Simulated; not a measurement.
Values are calculated unless marked as measured or tabulated.
All-electron atom: Zn V in [Ne] 3s2 3p5.75 3d8.25 (fractional occupations, a model configuration). Level of theory: Dirac Kohn-Sham, PW91, spin-unpolarised, spherical densities, point nucleus; open shells fill j = l - 1/2 first (a radial shooting solver on a logarithmic mesh with Libxc functionals).

Normalised radial functions P(r) = r R(r) (large component), r in bohr:

r,3p3/2,3d5/2,4p1/2
0.002842,0.0024,0.0000,0.0013
0.003701,0.0041,0.0000,0.0020
0.004781,0.0067,0.0000,0.0031
0.006225,0.0110,0.0001,0.0048
0.008106,0.0181,0.0002,0.0076
0.01056,0.0296,0.0004,0.0119
0.01374,0.0476,0.0008,0.0187
0.0179,0.0756,0.0016,0.0290
0.0233,0.1179,0.0034,0.0444
0.0301,0.1772,0.0068,0.0658
0.0392,0.2614,0.0139,0.0957
0.05104,0.3700,0.0274,0.1337
0.06646,0.4952,0.0526,0.1767
0.08654,0.6145,0.0975,0.2161
0.1127,0.6841,0.1727,0.2358
0.1467,0.6414,0.2897,0.2134
0.1895,0.4337,0.4495,0.1312
0.2468,0.0277,0.6550,-0.0200
0.3214,-0.5073,0.8720,-0.2070
0.4185,-1.0074,1.0476,-0.3565
0.5449,-1.2766,1.1206,-0.3774
0.7096,-1.2143,1.0557,-0.2145
0.9239,-0.8970,0.8704,0.1044
1.193,-0.5212,0.6273,0.4605
1.554,-0.2215,0.3756,0.7289
2.024,-0.0653,0.1797,0.7789
2.635,-0.0121,0.0638,0.5924
3.431,-0.0012,0.0145,0.2976
4.468,-0.0001,0.0019,0.0964
5.818,0.0000,0.0001,0.0181

3p3/2: eigenvalue -147.74 eV, 1 radial node at r = 0.250 bohr, <r> = 0.700 bohr, 90 % of the charge inside 1.07 bohr. 3d5/2: eigenvalue -73.456 eV, 0 radial nodes, <r> = 0.774 bohr, 90 % of the charge inside 1.29 bohr. 4p1/2 (empty): eigenvalue -39.808 eV, 2 radial nodes at r = 0.240, 0.855 bohr, <r> = 2.07 bohr, 90 % of the charge inside 3.00 bohr.

Timing: the calculation behind this took 0.1 s of wall time on one thread (processor not recorded).
